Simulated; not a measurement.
Reactions of ClH₅O₂SSi₂, SMILES `O[SiH](O)S[SiH2]Cl`.

Program: an electronic-structure code. Geometries: PBE0-D4/def2-TZVP. ΔE: electronic, gas phase. CCSD(T)/CBS is the MP2 limit (def2-TZVPP, def2-QZVPP) plus CCSD(T) − MP2 in def2-TZVPP, frozen cores. This one scheme is used for every species, atoms too. Functionals use def2-TZVPP. No spin–orbit coupling; open shells (•) take unrestricted orbitals. Spin–orbit coupling would lower the free atoms: a little for Cl, O, S, Si. For Se outer-core shells are correlated without core-valence functions, so the limit isn't a true one: a few kJ/mol of doubt a bond, and 10 to 20 or more in all where bonds break to atoms. Scalar relativity is left out up to krypton. One conformer a species, not always the lowest.

| reaction | HF/CBS(def2) (eV) | PBE-D4 (eV) | PBE0-D4 (eV) | B2PLYP (eV) |
| --- | --- | --- | --- | --- |
| `O[SiH](O)S[SiH2]Cl` → Cl• + 5 H• + 2 O• + S• + 2 Si• | 29.19 | 40.71 | 40.06 | 39.74 |
| `O[SiH](O)S[SiH2]Cl` + `C=CNC` → `C=CN(C)[SiH2]Cl` + `O[SiH](O)S` | -0.04 | 0.09 | 0.07 | -0.04 |
| `O[SiH](O)S[SiH2]Cl` → Cl• + `O[SiH](O)S[SiH2]`• | 3.64 | 4.73 | 4.72 | 4.65 |
| `O[SiH](O)S[SiH2]Cl` + HCl → dichlorosilane + `O[SiH](O)S` | -0.45 | -0.21 | -0.23 | -0.33 |
| `O[SiH](O)S[SiH2]Cl` + `O[SiH](O)F` → `O[SiH](O)O[SiH](O)F` + `S[SiH2]Cl` | -0.93 | -0.51 | -0.56 | -0.72 |
| `O[SiH](O)S[SiH2]Cl` + H₂Se → `Cl[SiH2][SeH]` + `O[SiH](O)S` | 0.05 | 0.15 | 0.14 | 0.10 |
| `O[SiH](O)S[SiH2]Cl` + H₂ → `O[SiH](O)S[SiH3]` + HCl | 0.66 | 0.84 | 0.83 | 0.79 |
| `O[SiH](O)S[SiH2]Cl` + `O[SiH](F)F` → `O[SiH](O)O[SiH](F)F` + `S[SiH2]Cl` | -0.95 | -0.48 | -0.55 | -0.71 |
| `O[SiH](O)S[SiH2]Cl` + `BC` → `CB[SiH2]Cl` + `O[SiH](O)S` | 0.89 | 0.83 | 0.87 | 0.89 |
| `O[SiH](O)S[SiH2]Cl` → `O[Si]O` + `S[SiH2]Cl` | 2.03 | 2.05 | 2.23 | 1.99 |

(1) Give the CCSD(T)/CBS values in the same order. (Estimate.)

Largest T1 diagnostic: 0.015, for `O[Si]O`.

Results:

(1) The calculation gave: 40.71, -0.05, 4.87, -0.26, -0.67, 0.12, 0.84, -0.65, 0.91, 2.15 eV.

Wall-clock times of runs on species here (2 to 14 atoms): PBE-D4/def2-TZVPP single point (19 runs), 0.1 to 11 s each on 2 to 4 threads, plus one NVIDIA H100 GPU for 2 of the runs; PBE0-D4/def2-TZVP vibrational analysis (17 runs), 0.15 s to 3 min each on 2 to 4 threads, plus one NVIDIA H100 GPU for 3 of the runs. They ran on AMD EPYC 7R13 or Arm Neoverse V1 (where recorded). Some hosts and some GPUs were shared, so the times are rough. The program was a development build.
